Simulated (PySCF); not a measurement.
Intended: H$_{4}$ClFGeN$_{2}$, singlet, at a GFN2-xTB geometry, CASSCF(2,4)/STO-3G run with PySCF.

Input for PySCF:
```python
from pyscf import gto, scf, mcscf
import numpy

mol = gto.M(
    atom='''
N    -1.612727   -0.947604   -0.382047
Ge   -0.033708   -0.227824    0.069582
N     1.322658   -1.419832   -0.069256
F    -0.156607    0.058476    1.796076
Cl    0.270896    1.669087   -0.798514
H    -1.594720   -1.858378   -0.812496
H    -2.311836   -0.364423   -0.814460
H     1.840205   -1.551649    0.789885
H     1.979728   -1.263893   -0.820388
''',
    basis='sto-3g',
    charge=0,
    spin=0,
    verbose=4,
)

mf = scf.RHF(mol)
mf.kernel()
mc = mcscf.CASSCF(mf, 47, 2)
mc.fix_spin_(ss=0.0)
mc.kernel()
occ = numpy.linalg.eigvalsh(mc.fcisolver.make_rdm1(mc.ci, mc.ncas, mc.nelecas))[::-1]
ss = mc.fcisolver.spin_square(mc.ci, mc.ncas, mc.nelecas)[0]
print('natural occupations', occ.round(4), ' <S^2>', round(ss, 4))
```

It wrote (shortened):

```

******** <class 'pyscf.scf.hf.RHF'> ********
method = RHF
initial guess = minao
damping factor = 0
level_shift factor = 0
DIIS = <class 'pyscf.scf.diis.CDIIS'>
diis_start_cycle = 1
diis_space = 8
diis_damp = 0
SCF conv_tol = 1e-09
SCF conv_tol_grad = None
SCF max_cycles = 50
direct_scf = True
direct_scf_tol = 1e-13
Set gradient conv threshold to 3.16228e-05
Initial guess from minao.
init E= -2711.6289250651
  HOMO = -0.481807520887396  LUMO = -0.132743339221745  gap/eV = 9.49852
cycle= 1 E= -2714.18632524257  delta_E= -2.56  |g|= 0.474  |ddm|=  3.7
  HOMO = -0.260860400144906  LUMO = 0.326660835766788  gap/eV = 15.98727
cycle= 2 E= -2714.28322753505  delta_E= -0.0969  |g|= 0.0872  |ddm|= 0.852
  HOMO = -0.338131571509855  LUMO = 0.310621872573266  gap/eV = 17.65348
cycle= 3 E= -2714.28835453265  delta_E= -0.00513  |g|= 0.0279  |ddm|= 0.228
  HOMO = -0.333503128099318  LUMO = 0.304422171311646  gap/eV = 17.35883
cycle= 4 E= -2714.28893734483  delta_E= -0.000583  |g|= 0.00707  |ddm|= 0.081
  HOMO = -0.335295994939528  LUMO = 0.304718161495648  gap/eV = 17.41567
cycle= 5 E= -2714.28898535178  delta_E= -4.8e-05  |g|= 0.00173  |ddm|= 0.0273
  HOMO = -0.334666700123056  LUMO = 0.304958909249607  gap/eV = 17.40510
cycle= 6 E= -2714.28898805976  delta_E= -2.71e-06  |g|= 0.0004  |ddm|= 0.0068
  HOMO = -0.334839190476506  LUMO = 0.304918456701563  gap/eV = 17.40869
cycle= 7 E= -2714.28898819112  delta_E= -1.31e-07  |g|= 0.000112  |ddm|= 0.00137
  HOMO = -0.334822352753523  LUMO = 0.304913546686808  gap/eV = 17.40810
cycle= 8 E= -2714.28898820397  delta_E= -1.29e-08  |g|= 2.32e-05  |ddm|= 0.000476
  HOMO = -0.33482676728173  LUMO = 0.304909558410514  gap/eV = 17.40811
cycle= 9 E= -2714.28898820451  delta_E= -5.39e-10  |g|= 5.7e-06  |ddm|= 9.47e-05
  HOMO = -0.334825836898973  LUMO = 0.304909316296934  gap/eV = 17.40808
Extra cycle  E= -2714.28898820454  delta_E= -2.23e-11  |g|= 2.69e-06  |ddm|= 1.36e-05
converged SCF energy = -2714.28898820454
Traceback (most recent call last):
  File "input.py", line 26, in <module>
  File "site-packages/pyscf/mcscf/mc1step.py", line 870, in kernel
  File "site-packages/pyscf/mcscf/casci.py", line 878, in check_sanity
AssertionError
```

Diagnose this run.

The active space reaches past the basis. The run stops with an error: `AssertionError`. Mend: 4 orbitals.
```diff
 mf.kernel()
-mc = mcscf.CASSCF(mf, 47, 2)
+mc = mcscf.CASSCF(mf, 4, 2)
 mc.fix_spin_(ss=0.0)
```
The mended run converges to -2714.30100 Eh.
